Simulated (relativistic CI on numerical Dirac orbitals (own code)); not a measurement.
Fm LVI: sensitivity of the levels to the model

Base calculation: Dirac-Coulomb-Breit CI, orbitals from a KLI potential per configuration, a model potential for QED, unscaled Slater integrals.

CI space (outside the closed core [Ar] 3d10): 4s2.4p6.4d9, 4s2.4p6.4d8.4f, 4s2.4p5.4d10, 4s2.4p5.4d9.4f, 4s.4p6.4d10, 4s.4p6.4d9.4f, 4s2.4p6.4d8.5s, 4s2.4p6.4d7.4f.5s, 4s2.4p6.4d8.5p, 4s2.4p6.4d8.5d, 4s2.4p5.4d9.5s. Double excitations out of closed p, d and f shells are left out; levels of such configurations are missing from the list, as are those of other unlisted configurations, and high levels can miss mixing partners.

Variants: (1) P86 correlation estimate; (2) QED terms removed; (3) only the first 3 configurations. Shifts of the energy above 4s2.4p6.4d9 2D_5/2, in eV, for the lowest level and the first level of each name with at least 55 % of one term (blank where a level changes its place among those of its configuration and J or its character, or is not in the variant):

```tsv
Level	Base	Δ(1)	Δ(2)	Δ(3)
4s2.4p6.4d9 2D_5/2	0.000	0.000	0.000	0.000
4s2.4p6.4d9 2D_3/2	84.888	-0.002	-0.174	-0.331
4s2.4p6.4d8.4f 4I°_15/2	345.650	+2.468	+0.114	-2.011
4s2.4p6.4d8.4f 4H°_13/2	349.216	+2.468	+0.114	-1.949
4s2.4p6.4d8.4f 4F°_3/2	398.897		+0.027	-1.985
4s2.4p6.4d8.4f 4I°_11/2	406.278	+2.468	+0.024	-2.005
4s2.4p6.4d8.4f 2K°_13/2	409.845	+2.468	+0.024	-2.010
4s2.4p6.4d8.4f 2I°_11/2	423.135	+2.468	+0.024	-1.999
4s2.4p6.4d8.4f 4I°_13/2	430.579	+2.468	-0.059	-1.997
4s2.4p6.4d8.4f 2K°_15/2	434.546	+2.468	-0.059	-2.011
```

At this charge energies of transitions that change n are usually good to better than 1 %, and those within a shell (Δn = 0) to a few per cent.

Ionisation energy from the two ground configurations alone: base 3479.84 eV; P86 correlation estimate 3482.21 eV. The NIST ASD value (theoretical) is 3480 eV.

LS names give the leading component of a level, which can be under half, so a name can repeat, a term be missing and a line seem to break the LS rules.

Cost: 4 timed runs behind this needed 0.11 to 0.57 s of wall time each, on one thread of Intel Xeon 6975P-C (Granite Rapids). The hosts were shared with other jobs.
